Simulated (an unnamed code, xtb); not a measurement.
Two isomers of C6H3FO

Structure a is `C#Cc1ccc(F)o1`, a singlet and structure b is `C#Cc1ccoc1F`, a singlet. Both are isolated molecules in the gas phase, relaxed with PBE0-D3(BJ)/def2-SVP.

Q: Estimate which is lower in electronic energy at CCSD(T)/def2-SVP + ΔMP2/def2-TZVPP, and by roughly how much.

A: Too close to call at this level: CCSD(T)/def2-SVP + ΔMP2/def2-TZVPP gives E(b) − E(a) = +0.53 kcal/mol.

Level by level:

| level | geometry | E(b) − E(a) (kcal/mol) | departure from the last row (kcal/mol) | job, with rough time for the two |
| --- | --- | --- | --- | --- |
| GFN2-xTB | GFN2-xTB | +1.14 | +0.61 | optimisation |
| HF/STO-3G | GFN2-xTB | −0.08 | −0.61 | single point, 0.75 s |
| r2SCAN-D4/def2-SVP | GFN2-xTB | +1.43 | +0.90 | single point, 4.1 s |
| PBE0-D3(BJ)/def2-SVP | PBE0-D3(BJ)/def2-SVP | +0.90 | +0.36 | optimisation, 47 s |
| HF/def2-SVP | PBE0-D3(BJ)/def2-SVP | −0.39 | −0.93 | part of the CCSD(T) run |
| MP2/def2-SVP | PBE0-D3(BJ)/def2-SVP | +0.45 | −0.08 | part of the CCSD(T) run |
| CCSD(T)/def2-SVP | PBE0-D3(BJ)/def2-SVP | +0.01 | −0.52 | single point |
| CCSD(T)/def2-SVP + ΔMP2/def2-TZVPP | PBE0-D3(BJ)/def2-SVP | +0.53 |  | single point, 97 s |

As drawn, both hold the same kinds of bond in the same numbers.

The largest departure from CCSD(T)/def2-SVP + ΔMP2/def2-TZVPP is that of HF/def2-SVP, 0.93 kcal/mol. The last row adds to CCSD(T) the change of the MP2 difference between the two basis sets, here +0.52 kcal/mol.

With thermal terms from frequencies at re-optimised GFN2-xTB minima (ideal gas, soft modes damped towards free rotors, one conformer each, 298.15 K, 1 atm): the zero-point term adds +0.01 kcal/mol; ΔH is +0.55 and ΔG +0.52 kcal/mol.

The correlated steps freeze 8 core orbitals. Codes used: unnamed code, xtb 6.7.1; the last row on 2 threads of Intel(R) Xeon(R) Processor @ 2.70GHz on a shared host.
